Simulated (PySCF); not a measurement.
Bonding in (MeGaNMe)3 ring

Species: (MeGaNMe)3 ring, C₆H₁₈Ga₃N₃.
Structure used (PBE0-D3(BJ)/def2-SVP), in Å, numbered top down from 1:
```
atom  x, y, z in Å
Ga1    0.0508    0.8915    1.6518
C2     0.1980    1.8329    3.3717
N3     0.5699   -0.8671    1.4850
C4     1.0541   -1.5717    2.6628
Ga5    0.5173   -1.7851   -0.1129
C6     1.1369   -3.6439   -0.2664
N7    -0.1104   -0.8678   -1.5804
C8    -0.1875   -1.5674   -2.8534
Ga9   -0.6461    0.8940   -1.5136
C10   -1.2326    1.8368   -3.1355
N11   -0.5577    1.7294    0.1268
C12   -1.0024    3.1119    0.2179
H13   -0.0995    1.1807    4.2064
H14    1.2410    2.1418    3.5459
H15   -0.4311    2.7341    3.3957
H16    0.3577   -2.3583    3.0116
H17    1.2014   -0.8899    3.5180
H18    2.0284   -2.0660    2.4940
H19    0.3844   -4.2675   -0.7727
H20    2.0624   -3.6923   -0.8622
H21    1.3430   -4.0806    0.7214
H22    0.5168   -2.4165   -2.9048
H23    0.0585   -0.9134   -3.7093
H24   -1.1926   -1.9853   -3.0583
H25   -1.7929    1.1632   -3.8007
H26   -1.8703    2.6988   -2.8920
H27   -0.3598    2.2092   -3.6955
H28   -2.0979    3.2077    0.3495
H29   -0.5397    3.6427    1.0683
H30   -0.7436    3.6972   -0.6826
```

Bond orders from the PBE0/pcSseg-1 (pcSseg-2 on Ga) density (PySCF). One conformer (not necessarily the lowest) at the PBE0-D3(BJ)/def2-SVP geometry, without solvent, vibrations or thermal averaging. The calculation is non-relativistic, for gallium too.

Give the Mayer order of every bond between heavy atoms, beside its length.

```csv
bond,length (Å),Mayer order
Ga1–C2,1.966,1.085
Ga1–N3,1.841,0.964
Ga1–N11,1.843,0.952
N3–C4,1.455,0.973
N3–Ga5,1.844,0.939
Ga5–C6,1.965,1.087
Ga5–N7,1.841,0.955
N7–C8,1.455,0.975
N7–Ga9,1.843,0.949
Ga9–C10,1.966,1.089
Ga9–N11,1.843,0.948
N11–C12,1.455,0.974
```

By pair of heavy elements: C–Ga: all 3 within 0.02 of one another (1.085 to 1.089). Ga–N: lowest N3–Ga5 (0.939, 1.844 Å), highest Ga1–N3 (0.964, 1.841 Å). C–N: all 3 within 0.02 of one another (0.973 to 0.975).

And the bonds to hydrogen?

C–H: 0.92 to 0.95 (18 bonds).

Sum the orders of all bonds at each heavy atom with more than one neighbour.

Ga1 3.001, C2 3.857, N3 2.876, C4 3.822, Ga5 2.981, C6 3.858, N7 2.879, C8 3.823, Ga9 2.986, C10 3.859, N11 2.874, C12 3.825. Orders between atoms that aren't bonded are not in these sums.

Mayer orders depend on the basis set.

Timing: the PBE0/pcSseg-1 Ga:pcSseg-2 NMR shielding run behind this (30 atoms in its input) took 5 min of wall time on 2 threads of Intel Xeon Platinum 8175M, with a peak memory of 4.4 GiB. The host was shared with other jobs.
